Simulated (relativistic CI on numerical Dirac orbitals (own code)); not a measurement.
## Inner-shell lines of Ra⁶⁵⁺

Method of calculation: Dirac-Coulomb-Breit CI, orbitals from a KLI potential per configuration, model QED (radiative potential, 1s self-energy scaled to tabulated hydrogen-like ionisation energies), unscaled Slater integrals (own radial code, finite nucleus).

CI space (outside the closed core 1s2 2s2 3s2 3p6): 2p6 3d5, 2p5 3d6, 2p5 3d5 4s. Levels of other configurations are missing.

The table holds the strongest lines. The upper levels have an inner-shell vacancy. Auger decay, open to those above the ionisation limit, is not computed, and radiative decays to configurations outside the model are missing too. Absolute energies can be off by a few tenths of a per cent, so close lines can change order. LS names give the leading component, which can be well under half, for lower levels too. Brackets number the levels in order of energy.

```
 E (eV)                   Upper                 Lower   A (s⁻¹)  gA (s⁻¹)
12694.6   2p5 3d6 2F°_7/2 [146]   2p6 3d5 2G_7/2 [34]  1.97e+15  1.57e+16
12699.1  2p5 3d6 2I°_13/2 [108]  2p6 3d5 2I_13/2 [15]  2.68e+15  3.75e+16
12701.5    2p5 3d6 2G°_7/2 [78]    2p6 3d5 2F_7/2 [8]  2.59e+15  2.07e+16
12702.5  2p5 3d6 4G°_11/2 [103]  2p6 3d5 4G_11/2 [12]  1.90e+15  2.28e+16
12704.5   2p5 3d6 4F°_9/2 [112]   2p6 3d5 2H_9/2 [19]  2.00e+15  2.00e+16
12704.5   2p5 3d6 2G°_9/2 [130]   2p6 3d5 2G_9/2 [25]  2.73e+15  2.73e+16
12704.6    2p5 3d6 2F°_5/2 [88]   2p6 3d5 2D_3/2 [10]  2.97e+15  1.78e+16
12705.5    2p5 3d6 2G°_9/2 [73]    2p6 3d5 2G_9/2 [6]  1.90e+15  1.90e+16
12710.1   2p5 3d6 2D°_5/2 [136]   2p6 3d5 2D_5/2 [27]  2.69e+15  1.61e+16
12712.3   2p5 3d6 2H°_11/2 [71]   2p6 3d5 2H_11/2 [4]  4.26e+15  5.11e+16
12714.1    2p5 3d6 2G°_9/2 [73]   2p6 3d5 2H_11/2 [4]  1.76e+15  1.76e+16
12714.3    2p5 3d6 2D°_5/2 [45]    2p6 3d5 2D_5/2 [1]  5.45e+15  3.27e+16
12714.6   2p5 3d6 2F°_5/2 [129]   2p6 3d5 2G_7/2 [23]  2.96e+15  1.78e+16
12717.4    2p5 3d6 2P°_3/2 [46]    2p6 3d5 2D_5/2 [1]  4.21e+15  1.68e+16
12720.6    2p5 3d6 2G°_9/2 [82]    2p6 3d5 2G_9/2 [6]  1.66e+15  1.66e+16
12720.6   2p5 3d6 2F°_7/2 [150]   2p6 3d5 2G_9/2 [32]  4.21e+15  3.37e+16
12721.3    2p5 3d6 2F°_5/2 [86]    2p6 3d5 2F_7/2 [8]  2.62e+15  1.57e+16
12722.7   2p5 3d6 2D°_5/2 [147]   2p6 3d5 2F_7/2 [29]  3.74e+15  2.25e+16
12723.4    2p5 3d6 2P°_3/2 [85]    2p6 3d5 2D_5/2 [7]  3.93e+15  1.57e+16
12723.6   2p5 3d6 2F°_7/2 [135]   2p6 3d5 2G_9/2 [25]  4.05e+15  3.24e+16
12724.4   2p5 3d6 2G°_9/2 [148]  2p6 3d5 2H_11/2 [30]  4.39e+15  4.39e+16
12725.9    2p5 3d6 2F°_7/2 [84]    2p6 3d5 2G_9/2 [6]  4.42e+15  3.54e+16
12726.5    2p5 3d6 2D°_5/2 [81]    2p6 3d5 4G_7/2 [3]  3.80e+15  2.28e+16
12728.3  2p5 3d6 2H°_11/2 [123]  2p6 3d5 2I_13/2 [15]  4.62e+15  5.54e+16
12729.0   2p5 3d6 2F°_7/2 [119]   2p6 3d5 4G_9/2 [14]  3.90e+15  3.12e+16
12729.2    2p5 3d6 2G°_9/2 [82]   2p6 3d5 2H_11/2 [4]  2.32e+15  2.32e+16
12733.5   2p5 3d6 2H°_9/2 [122]  2p6 3d5 4G_11/2 [12]  2.91e+15  2.91e+16
15596.2   2p5 3d6 2D°_5/2 [247]    2p6 3d5 2F_7/2 [8]  2.61e+15  1.57e+16
15599.5  2p5 3d6 2I°_13/2 [363]  2p6 3d5 2I_13/2 [15]  1.78e+15  2.50e+16
15605.4   2p5 3d6 2G°_9/2 [235]   2p6 3d5 2H_11/2 [4]  2.82e+15  2.82e+16
15618.1   2p5 3d6 2G°_9/2 [461]  2p6 3d5 2H_11/2 [30]  1.91e+15  1.91e+16
15618.9   2p5 3d6 2G°_7/2 [488]   2p6 3d5 2D_5/2 [37]  2.74e+15  2.19e+16
15619.3  2p5 3d6 2H°_11/2 [462]  2p6 3d5 2H_11/2 [30]  3.29e+15  3.94e+16
15620.5  2p5 3d6 2H°_11/2 [371]  2p6 3d5 2I_13/2 [15]  2.99e+15  3.59e+16
15626.8   2p5 3d6 2D°_5/2 [489]   2p6 3d5 2D_5/2 [37]  3.04e+15  1.82e+16
```

Cost: the calculation behind this took 1.1 s of wall time on one thread (processor not recorded).
